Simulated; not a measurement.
The numbers below are computed, except where a source is named.
Species: Po35+. Configuration: [Kr] 4d10 4f3 (the NIST ground configuration). Code: a radial shooting solver on a logarithmic mesh with Libxc functionals. Model: scalar-relativistic Kohn-Sham, SCAN, spin-polarised, spherical densities, finite nucleus; open shells are filled with parallel spins first (spin-orbit coupling, left out, can overturn this in heavy ions); meta-GGA in the generalised Kohn-Sham scheme; Fermi nuclear charge, rms radius 5.5628 fm.

Unscreened Slater integrals over Kohn-Sham orbitals (cm^-1). They are taken over the spin-up orbitals.

| integral | value |
|---|---|
| F0(4f,4f) | 561780 |
| F2(4f,4f) | 299110 |
| F4(4f,4f) | 195600 |
| F6(4f,4f) | 143250 |
| F0(4f,4d) | 538720 |
| F2(4f,4d) | 269710 |
| F4(4f,4d) | 175520 |
| G1(4f,4d) | 281010 |
| G3(4f,4d) | 192800 |
| G5(4f,4d) | 141350 |
| F0(4f,4p) | 541780 |
| F2(4f,4p) | 275060 |
| G2(4f,4p) | 221820 |
| G4(4f,4p) | 162020 |
| F0(4f,4s) | 556220 |
| G3(4f,4s) | 199180 |
| F0(4d,4d) | 526840 |
| F2(4d,4d) | 269210 |
| F4(4d,4d) | 183010 |
| F0(4d,4p) | 529020 |
| F2(4d,4p) | 272010 |
| G1(4d,4p) | 339990 |
| G3(4d,4p) | 217140 |
| F0(4d,4s) | 541150 |
| G2(4d,4s) | 271040 |
| F0(4p,4p) | 532510 |
| F2(4p,4p) | 278240 |
| F0(4p,4s) | 544600 |
| G1(4p,4s) | 367590 |
| F0(4s,4s) | 558050 |

Derived for the open shells (J is the average intra-shell exchange parameter used in DFT+U). 4f: F4/F2 = 0.654, F6/F2 = 0.479, J = (286 F2 + 195 F4 + 250 F6)/6435 = 24790 cm^-1.

Cost: the run behind this needed 0.19 s on one thread (processor not recorded).
